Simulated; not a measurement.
Candidate structures and what became of them. W(O)2Cl2. Multiplicity 3 throughout.

Atoms are numbered as in this geometry, which each start damages in one way:

```xyz
5

W      0.1430    -0.0304     0.0491
O      1.3509    -0.5980    -0.9639
O      0.6371     0.2266     1.6293
Cl    -0.6260     1.8365    -0.7563
Cl    -1.5050    -1.4346     0.0419
```
Charge 0, spin multiplicity 3.

Level of theory: PBE0/def2-TZVP with def2 ECPs, unrestricted.

```tsv
	start	first stationary point	final structure	point group	ΔE (kcal/mol)
A	every atom displaced at random, sigma 0.30 A	minimum	same bonds	C1	0.0
B	bond W1-O3 stretched by 1.4 A	minimum	same bonds; against A: sorted bond angles differing by up to 36°	Cs	2.2
C	positions of W1 and O3 exchanged	minimum	formed O–O (bonds: 2 Cl–W, 1 O–O, 2 O–W)	C2	39.8
D	all coordinates scaled by 1.25	minimum	same bonds; against A: sorted bond angles differing by up to 36°	Cs	2.2
```

ΔE is the electronic energy of the final structure above the lowest one found. Bonds are judged by distance (1.2 times the sum of covalent radii, 1.32 for bridging hydrogen, 1.5 where pieces are held stiffly; atoms across a flat four-ring of two O, N, S or halogen bridges, and doubly bridged s-block atoms, are not joined). A few starts can't show that the lowest structure is among them.
Spin–orbit coupling is left out, which matters for heavy atoms. The multiplicity was held at 3; other spin states were not compared, and one may lie lower.
